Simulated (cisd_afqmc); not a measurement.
Input (AFQMC/CISD/cc-pV(T+d)Z; cisd_afqmc is a phaseless AFQMC code with CISD trial states that reads the integrals written by the unnamed code): A basis named .json is the Basis Set Exchange file of that set.

Unnamed-code input:
```python
import cisd_afqmc

open("ham.yaml", "w").write("""\
crystal:
  periodic: [false, false, false]
  atoms:
    - {symbol: O, position_ang: [-0.00000000, -0.00000000, -1.08734277]}
    - {symbol: Al, position_ang: [0.00000000, 0.00000000, 0.50964060]}
    - {symbol: H, position_ang: [0.00000000, 0.00000000, 2.07341428]}
basis:
  gaussian:
    orbitals: cc-pV_T+d_Z.json
magnetization: {spin_polarized: false}
correlation: {method: ccsd, electrons: outside_noble_gas, hamiltonian_folder: ham}
""")
rep = cisd_afqmc.dft("ham.yaml")
e_ccsd = rep["correlation"]["coupled_cluster"]["energy"]["hartree"]
out = cisd_afqmc.run("ham", e_ccsd, trial="CISD", walkers=2000, populations=1, threads=12, dt=0.005, steps=40, early=24, settle=10, least=100,
    cut=5e-5, rank_cut=2e-4, target=0.0004, seconds=1000, seed=4, memory=62639, gpu=True)
```

Output:

```
orbitals 77, occupied [5], factors 401 of 496, rank of the doubles 153 of 360
E(HF) = -317.364109
E(CCSD) on the cut factors = -317.692078, shift to the whole factors -0.000012
Energy of the trial state on the determinant = -317.692141
  tau behind 7.2 of longer steps, mean of the populations' last blocks
   2.0  -317.70900
   4.0  -317.70928
   6.0  -317.70872
   8.0  -317.70998
  10.0  -317.70796
  12.0  -317.70862
  14.0  -317.71028
  16.0  -317.70843
  18.0  -317.70976
  20.0  -317.70838
  22.0  -317.71117
blocks 100 (0 outliers left out), error by blocks joined: 1: 0.00020, 2: 0.00025, 4: 0.00025, 8: 0.00023
E(AFQMC/CISD) = -317.70926 +/- 0.00025
```
